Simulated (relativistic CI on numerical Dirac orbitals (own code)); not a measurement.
**Cm²⁺ (5f8) in a crystal field**

Calculated by Dirac-Coulomb-Breit CI, KLI orbitals optimised for each configuration, a model potential for QED, valence Slater integrals scaled by 0.7, one configuration in a parametric crystal field (own radial code).

Field parameters in Wybourne normalisation; cubic f-shell fields have B⁴₄ = √(5/14) B⁴₀ and B⁶₄ = −√(7/2) B⁶₀. The field is a parameter set, without covalency.

S is read from ⟨S²⟩ = S(S + 1).

Powder χT (cm³ K mol⁻¹) by Van Vleck's formula, with temperature-independent terms:

```
                           Field    2 K   5 K  10 K  20 K  50 K  100 K  200 K  300 K
  Oh, B40 = 1480, B60 = 360 cm⁻¹   0.98  2.45  4.77  7.69  9.79   10.4   10.7   10.8
Oh, B40 = -3990, B60 = -830 cm⁻¹  0.774  1.93  3.82  6.54  8.82   9.57   10.1   10.4
```

Question: For Oh, B40 = 1480, B60 = 360 cm⁻¹: what effective moment follows at 300 K?

Answer: μ_eff = √(8χT) = 9.29 μB. The LS value g√(J(J + 1)) of the free ion's ⁷F6 level is 9.72 μB. The level holds only 70 % of that term, so intermediate coupling accounts for much of any difference.
